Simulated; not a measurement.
Reactions of CH₅B₂FO (`BB(F)OC`).

Calculated with an electronic-structure code (gas phase, PBE0-D4/def2-TZVP geometries, no zero-point term in ΔE). CCSD(T)/CBS is the MP2 limit (def2-TZVPP, def2-QZVPP) plus CCSD(T) − MP2 in def2-TZVPP, frozen cores. This one scheme is used for every species, atoms too. DFT in def2-TZVPP. Open shells (•) are unrestricted, without spin–orbit coupling. Spin–orbit coupling would lower the free atoms: a little for B, C, F, O. Each species was taken in one conformer, which may not be the lowest.

| reaction | CCSD(T)/CBS(def2) (kJ/mol) |
| --- | --- |
| `BB(F)OC` + `C[SiH2]BCl` → `COB(F)Cl` + `BB[SiH2]C` | -19 |
| `BB(F)OC` → 2 B• + C• + F• + 5 H• + O• | ? |
| `BB(F)OC` + H₂S → `BS` + `COBF` | -130 |
| `BB(F)OC` + CH₄ → `BB(C)F` + CH₃OH | 144 |
| `BB(F)OC` + `BNC` → `BN(B)C` + `COBF` | -129 |
| `BB(F)OC` + `O[Si](O)(O)O` → `BO[Si](O)(O)O` + `COBF` | -159 |
| `BB(F)OC` + `O[SiH3]` → `COB(F)O[SiH3]` + BH₃ | -151 |
| `BB(F)OC` + H–F → `COB(F)F` + BH₃ | -158 |
| `BB(F)OC` + `BC` → `BCB(B)F` + CH₃OH | ? |
| `BB(F)OC` + NH₃ → `BN` + `COBF` | ? |

**Question.** Fill in the missing values. (Estimate.)

**Answer.** The calculation gave: `BB(F)OC` → 2 B• + C• + F• + 5 H• + O•: +3933.7 kJ/mol; `BB(F)OC` + `BC` → `BCB(B)F` + CH₃OH: +125.6 kJ/mol; `BB(F)OC` + NH₃ → `BN` + `COBF`: -174.3 kJ/mol.

Largest T1 diagnostic: 0.015, for `BS`.

Wall-clock times of runs on species here (2 to 12 atoms): PBE0-D4/def2-TZVPP single point (23 runs), 0.15 to 5 s each; PBE0-D4/def2-TZVP vibrational analysis (23 runs), 1.2 s to 4.1 min each. They ran on 2 to 4 threads of various AMD EPYC, Arm Neoverse and Intel Xeon processors (where recorded). Some hosts were shared, and the program was a development build.
